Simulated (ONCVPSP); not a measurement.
# Building the ONCV potential for Yb (Z = 70) (PBE, scalar-relativistic).

Input for ONCVPSP 4.0.1:

```
# ATOM AND REFERENCE CONFIGURATION
# atsym  z   nc   nv     iexc    psfile
  Yb 70.00    9    5        4      upf
#
#   n    l    f
    1    0    2.00
    2    0    2.00
    2    1    6.00
    3    0    2.00
    3    1    6.00
    3    2   10.00
    4    0    2.00
    4    1    6.00
    4    2   10.00
    4    3   14.00
    5    0    2.00
    5    1    6.00
    5    2    1.00
    6    0    1.00
#
# PSEUDOPOTENTIAL AND OPTIMIZATION
# lmax
    3
#
#   l,   rc,      ep,       ncon, nbas, qcut
    0    2.25    0.00    4    9    4.60
    1    1.50    0.00    3    6    5.80
    2    3.40    0.00    4    9    5.00
    3    0.65    0.00    3    8   22.10
#
# LOCAL POTENTIAL
# lloc, lpopt,  rc(5),   dvloc0
    4    5    0.45    0.00
#
# VANDERBILT-KLEINMAN-BYLANDER PROJECTORs
# l, nproj, debl
    0    2    1.90
    1    2    3.50
    2    2    3.80
    3    2    2.00
#
# MODEL CORE CHARGE
# icmod, fcfact, rcfact
    3    5.50    1.20
#
# LOG DERIVATIVE ANALYSIS
# epsh1, epsh2, depsh
   -4.00    5.00    0.02
#
# OUTPUT GRID
# rlmax, drl
    6.00    0.01
#
# TEST CONFIGURATIONS
# ncnf
    4
# nvcnf
#   n    l    f
    5
    4    3   14.00
    5    0    2.00
    5    1    6.00
    5    2    0.00
    6    0    2.00
#
    5
    4    3   14.00
    5    0    2.00
    5    1    6.00
    5    2    0.00
    6    0    1.00
#
    5
    4    3   14.00
    5    0    2.00
    5    1    6.00
    5    2    0.00
    6    0    0.00
#
    5
    4    3   14.00
    5    0    2.00
    5    1    6.00
    5    2    0.00
    6    0    1.50
#
```

Command:

```bash
oncvpsp.x < Yb.dat > Yb.out
```

The program printed (shortened: citation, most of the input echo, consistency checks and plot data are left out):

```
ONCVPSP  (Optimized Norm-Conservinng Vanderbilt PSeudopotential)
scalar-relativistic version 4.0.1

sratom123: lschfb convergence ERROR n,l,iter=   4   3   2
```

The run stopped because the all-electron bound-state solver failed for one shell.

The run took about 0.03 s on one core of a shared server CPU.
